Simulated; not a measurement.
Results of a calculation; reference values are marked as such.
All-electron atom: the indium ion In3+ in [Kr] 4d9 4f1 (not the ground configuration).

Level of theory: Dirac Kohn-Sham, exchange-only B88, spin-unpolarised, spherical densities, point nucleus; open shells are shared between the two j in proportion to 2j + 1 (a radial shooting solver on a logarithmic mesh with Libxc functionals).

Energy parts (hartree):
| part | energy |
|---|---|
| total | -5877.99279 |
| kinetic | 6179.11697 |
| electron-nucleus | -14202.05074 |
| Hartree | 2301.80056 |
| exchange | -156.85958 |

Orbitals (lengths in bohr, moments of r in powers of bohr; r(90%) holds 90 % of the orbital's charge):
orbital      occ.  eigenvalue (hartree)      <r>  r(90%)      <r^4>
1s1/2           2             -1020.948  0.02971  0.0534  3.717e-06
2s1/2           2             -154.0686   0.1281   0.198  0.0006499
2p1/2           2             -143.7886   0.1084   0.178  0.0004203
2p3/2           4             -136.0347   0.1137   0.185  0.0004907
3s1/2           2             -30.40169   0.3484   0.513    0.02952
3p1/2           2             -26.25354   0.3394   0.511    0.02883
3p3/2           4             -24.85268   0.3505   0.527    0.03257
3d3/2           4             -17.51341   0.3222   0.509    0.02833
3d5/2           6             -17.22628   0.3257   0.514    0.02944
4s1/2           2              -5.80409   0.8435    1.22     0.9646
4p1/2           2              -4.44094   0.8932    1.31      1.282
4p3/2           4              -4.19121   0.9221    1.36      1.457
4d3/2         3.6              -2.05870    1.109    1.71      3.687
4d5/2         5.4              -2.02404    1.122    1.73      3.857
4f5/2    0.428571              -0.42640    3.773    5.85      469.3
4f7/2    0.571429              -0.42624    3.777    5.85      470.5

The highest occupied level is 4f7/2 at -11.599 eV. Summed over all electrons, <r^2> = 39.74 bohr^2, which gives a Langevin (diamagnetic) susceptibility term of -31.5 x 10^-6 cm^3/mol.

Time and hardware: the calculation behind this took 0.18 s of wall time on one thread (processor not recorded).
